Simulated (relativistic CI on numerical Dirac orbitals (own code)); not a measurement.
Radial Dirac CI calculation of Lv³⁺.

Command:

```sh
python run_levels.py task.json out
```

Input:

```
atom Lv  Z=116  charge=3  electrons=113
nucleus A=293  rms_radius_fm=6.1226
hamiltonian dirac-coulomb  breit=on  qed=on  c_scale=1
orbitals kli  potential=per-configuration
slater_scale 1
correlation none
mixing on
grid step=0.0125 r_max=80.9
scf mixing=0.4 start=green max_iterations=150 tolerance=2e-08 node_fill=0.05
configurations
  [Rn] 5f14 6d10 7s2 7p
  [Rn] 5f14 6d10 7s2 7d
  [Rn] 5f14 6d10 7s 7p2
end
```

Output:

```
SCF 1: [Rn] 5f14 6d10 7s2 7p
 iter      energy (Ha)   residual   last orbital (Ha)
    1    -52113.243315   3.86e+00     -1.90284
    2    -52193.122277   1.79e+00     -1.28345
    3    -52203.190928   5.82e-01     -1.11688
    4    -52204.427106   1.46e-01     -1.12203
    5    -52204.464452   3.77e-02     -1.10637
    6    -52204.466589   1.24e-02     -1.09836
    7    -52204.471867   8.67e-03     -1.10180
    8    -52204.470235   7.95e-04     -1.10052
    9    -52204.470113   5.17e-05     -1.10031
   10    -52204.470099   7.10e-06     -1.10030
   11    -52204.470100   6.27e-07     -1.10030
   12    -52204.470100   5.99e-08     -1.10030
   13    -52204.470100   8.72e-10     -1.10030
SCF 2: [Rn] 5f14 6d10 7s2 7d
 iter      energy (Ha)   residual   last orbital (Ha)
    1    -52113.302326   3.86e+00     -1.07969
    2    -52192.584911   1.79e+00     -0.76197
    3    -52202.661754   5.82e-01     -0.68166
    4    -52203.893362   1.39e-01     -0.67679
    5    -52203.926070   3.60e-02     -0.67045
    6    -52203.928980   1.17e-02     -0.66646
    7    -52203.933344   6.23e-03     -0.66749
    8    -52203.932027   2.28e-04     -0.66707
    9    -52203.932127   7.89e-06     -0.66704
   10    -52203.932122   1.62e-05     -0.66704
   11    -52203.932126   1.24e-06     -0.66704
   12    -52203.932126   3.47e-08     -0.66704
   13    -52203.932126   2.48e-09     -0.66704
SCF 3: [Rn] 5f14 6d10 7s 7p2
 iter      energy (Ha)   residual   last orbital (Ha)
    1    -52113.089443   3.86e+00     -1.90284
    2    -52192.470570   1.79e+00     -1.28675
    3    -52202.538065   5.83e-01     -1.12436
    4    -52203.770518   1.42e-01     -1.13343
    5    -52203.805474   3.70e-02     -1.11808
    6    -52203.808204   1.23e-02     -1.11031
    7    -52203.813097   7.82e-03     -1.11383
    8    -52203.811648   5.62e-04     -1.11258
    9    -52203.811582   4.50e-05     -1.11241
   10    -52203.811569   7.42e-06     -1.11241
   11    -52203.811571   4.65e-07     -1.11241
   12    -52203.811571   4.17e-08     -1.11241
   13    -52203.811571   9.99e-10     -1.11241
orbital energies (Ha): 6s -8.0354  6p1/2 -6.4134  6p3/2 -4.1281  6d3/2 -2.1978  6d5/2 -1.9906  7s -1.8555  7p1/2 -1.4322  7p3/2 -1.1003
configuration averages (Ha): Dirac-Coulomb, Breit, QED
  7s2 7p                      -52204.470100   92.087770   64.570337
  7s2 7d                      -52203.932126   92.085866   64.569976
  7s 7p2                      -52203.811571   92.087172   64.567187
levels: no., configuration, term, J, E (cm-1), weight
   1 7s2 7p                 2P*  1/2              0.0  1.00
   2 7s2 7p                 2P*  3/2          78487.2  1.00
   3 7s 7p2                 4P   1/2          92434.1  0.66
   4 7s 7p2                 4P   3/2         150745.9  0.86
   5 7s2 7d                 2D   5/2         159679.4  0.37
   6 7s2 7d                 2D   3/2         165139.1  0.82
   7 7s2 7d                 2D   5/2         177621.0  0.62
   8 7s 7p2                 2D   3/2         180474.4  0.58
   9 7s 7p2                 2P   1/2         181718.4  0.73
  10 7s 7p2                 2D   5/2         241257.6  0.50
  11 7s 7p2                 2S   1/2         262331.7  0.69
  12 7s 7p2                 2P   3/2         262553.3  0.71
lowest total energy -52048.050403 Ha
end: converged
```

With so few configurations and no correlation, terms lie too far apart (by 10 to 50 % or more near neutrality), their order can be wrong, and levels of other configurations are missing.
